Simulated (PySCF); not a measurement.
HF2O (SMILES F[OH+]F), charge +1, singlet, geometry from GFN2-xTB, atoms displaced at random by about 0.08 Å a coordinate. Base run: PySCF with PBE0/def2-SVP, gradient.

The PySCF input:
```python
from pyscf import gto, scf, dft

mol = gto.Mole()
mol.atom = '''
    F    -0.103142    1.049189   -0.274174
    O     0.225713   -0.068015    0.392136
    F    -0.063315   -1.188969   -0.236230
    H    -0.537786    0.042571    1.145092
'''
mol.basis = 'def2-svp'
mol.charge = 1
mol.spin = 0
mol.verbose = 4
mol.build()

mf = dft.RKS(mol)
mf.xc = 'pbe0'
mf.kernel()
g = mf.nuc_grad_method()
grad = g.kernel()
```

The coordinate followed is z of atom 3.

Each row names what was changed in the base input (with any setting that the change needs).

```
change                                                  dE/dx (Eh/bohr)  net force (Eh/bohr)
------------------------------------------------------  ---------------  -------------------
base                                                           0.028486             0.000138
conv_tol = 1e-6                                                0.028485             0.000138
grid_response = on                                             0.028447             0.000000
grids.level = 5; grid_response = on                            0.028418             0.000000
grids.level = 0; grid_response = off                                  …             0.014601
grids.level = 5; grid_response = off                           0.028418             0.000003
grids.level = 0; grid_response = on                            0.029328             0.000000
grids.level = 1; grid_response = on                            0.028545             0.000000
conv_tol = 1e-11                                               0.028486             0.000138
finite difference step (bohr) = 1e-4; conv_tol = 1e-11         0.028447                    -
finite difference step (bohr) = 0.01; conv_tol = 1e-11         0.028448                    -
density fitting = on; auxbasis_response = off                  0.028579             0.004330
```

Problem. Complete the blanks.

Solution. 
- grids.level = 0; grid_response = off, dE/dx (Eh/bohr): 0.024080

The net force is zero for an exact gradient.
